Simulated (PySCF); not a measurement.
Br$_{2}$Hg, singlet, at a GFN2-xTB geometry (such geometries of metal compounds can be far from the true shape) (core potentials on Hg).

The PySCF input:
```python
from pyscf import gto, scf, dft

mol = gto.Mole()
mol.atom = '''
    Hg    0.00000000    0.00000000    0.00000000
    Br    0.00000000    0.00000000    2.42322459
    Br   -0.00000000   -0.00000000   -2.42322459
'''
mol.basis = 'def2-svp'
mol.ecp = {'Hg': 'def2-svp'}
mol.verbose = 4
mol.build()

mf = dft.RKS(mol)
mf.xc = 'camb3lyp'
mf = mf.density_fit(auxbasis='def2-universal-jkfit')
mf.kernel()
mf.analyze()
```

Q: What nuclear repulsion energy does DF-CAMB3LYP/def2-SVP in PySCF give?

A: 439.4843 Eh

Q: Estimate the dipole moment that DF-CAMB3LYP/def2-SVP returns for this input.

A: 0.00 D

Q: Give the HOMO-LUMO gap at the level DF-CAMB3LYP/def2-SVP.

A: 7.91 eV

Q: What number of basis functions does DF-CAMB3LYP/def2-SVP give?

A: 96

Q: What total energy does DF-CAMB3LYP/def2-SVP give?

A: -5301.4518 Eh

Q: Give the HOMO energy at the level DF-CAMB3LYP/def2-SVP.

A: -9.52 eV
